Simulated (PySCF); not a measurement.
Isomers of C5H7N3, mass 109.064 u with the commonest isotopes. Theory: CAM-B3LYP/def2-SVPD in PySCF (dipole) on a GFN2-xTB geometry, gas phase. One conformer each, none proved a minimum here; rigid rotors.

Question: Order these by rotational constant C, largest first.
A. `[cH:1]1[cH:2][n:3][n:4]([CH:5]2[CH2:6][CH2:7]2)[n:8]1` with N3–N4–C5–C6 145°
B. `[CH2:1]=[CH:2][c:3]1[n:4][nH:5][n:6][c:7]1[CH3:8]` with C1–C2–C3–N4 0°
C. `[CH2:1]=[N:2][c:3]1[cH:4][cH:5][n:6]([CH3:7])[n:8]1` with C1–N2–C3–C4 161°
D. `[CH2:1]=[CH:2][c:3]1[n:4][n:5][cH:6][n:7]1[CH3:8]` with C1–C2–C3–N4 0°

Answer: A (1402 MHz), D (1302 MHz), B (1258 MHz), C (1209 MHz).

Question: Order these by rotational constant A, smallest first.
A. `[CH2:1]=[N:2][c:3]1[cH:4][cH:5][n:6]([CH3:7])[n:8]1` with C1–N2–C3–C4 161°
B. `[CH2:1]=[CH:2][c:3]1[n:4][n:5][cH:6][n:7]1[CH3:8]` with C1–C2–C3–N4 0°
C. `[cH:1]1[cH:2][n:3][n:4]([CH:5]2[CH2:6][CH2:7]2)[n:8]1` with N3–N4–C5–C6 145°
D. `[CH2:1]=[CH:2][c:3]1[cH:4][n:5][n:6][n:7]1[CH3:8]` with C1–C2–C3–C4 0°

Answer: B (3532 MHz), D (3612 MHz), A (5213 MHz), C (6258 MHz).

Question: Order these by rotational constant B, largest first.
A. `[CH2:1]=[CH:2][c:3]1[n:4][nH:5][n:6][c:7]1[CH3:8]` with C1–C2–C3–N4 0°
B. `[CH2:1]=[N:2][c:3]1[cH:4][cH:5][n:6]([CH3:7])[n:8]1` with C1–N2–C3–C4 161°
C. `[cH:1]1[cH:2][n:3][n:4]([CH:5]2[CH2:6][CH2:7]2)[n:8]1` with N3–N4–C5–C6 145°
D. `[CH2:1]=[CH:2][c:3]1[n:4][n:5][cH:6][n:7]1[CH3:8]` with C1–C2–C3–N4 0°

Answer: D (2036 MHz), A (1950 MHz), C (1582 MHz), B (1549 MHz).

```
        SMILES  point group  Ia (u·Å²)  Ib (u·Å²)  Ic (u·Å²)      κ  μa (D)  μb (D)  μc (D)
   C=Cc1nncn1C           Cs     143.10     248.22     388.13  -0.34    0.57    5.89    0.00
 C=Nc1ccn(C)n1           C1      96.95     326.19     417.90  -0.83    2.78    0.57    0.64
 C=Cn1ncc(C)n1      near Cs      98.20     322.36     417.42  -0.82    0.92    0.30    0.02
C=Cc1n[nH]nc1C           Cs     145.81     259.16     401.83  -0.37    0.01    0.49    0.00
c1cnn(C2CC2)n1           Cs      80.76     319.40     360.51  -0.93    0.60    0.15    0.00
   C=Cc1cnnn1C           Cs     139.92     257.13     393.86  -0.41    3.44    3.29    0.00
```

Cost: 6 timed runs behind this (TDDFT CAM-B3LYP/def2-SVPD; inputs of 15 atoms) needed 50 s to 2.2 min of wall time each (median 1.9 min), on one thread of Arm Neoverse V1 (where recorded). Some hosts were shared, so the times are rough.
